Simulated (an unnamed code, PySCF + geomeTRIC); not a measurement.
Caution, from a PySCF single point (PBE-D3(BJ)/def2-TZVPD) at this geometry: the highest occupied level lies above zero, so the state may not be bound. Another site gives an ion 1.04 eV lower (`CC(=O)[O-]`) at the level frozen-core CCSD(T)/aug-cc-pVTZ // PBE-D3(BJ)/def2-TZVPD (unnamed code).

A geometry relaxed with PBE-D3(BJ)/def2-TZVPD in PySCF + geomeTRIC, charge -1, multiplicity 1:

```xyz
7

O      1.2059    -0.7922    -0.1037
H      2.0297    -0.2733    -0.1790
C     -1.0655    -0.1207     0.0910
O      0.7615     1.4473    -0.0811
C      0.2475     0.2926    -0.0273
H     -1.3225    -1.1789     0.1210
H     -1.8551     0.6265     0.1551
```

Problem. Write the SMILES of this molecule.

Solution. `[CH2-]C(=O)O`
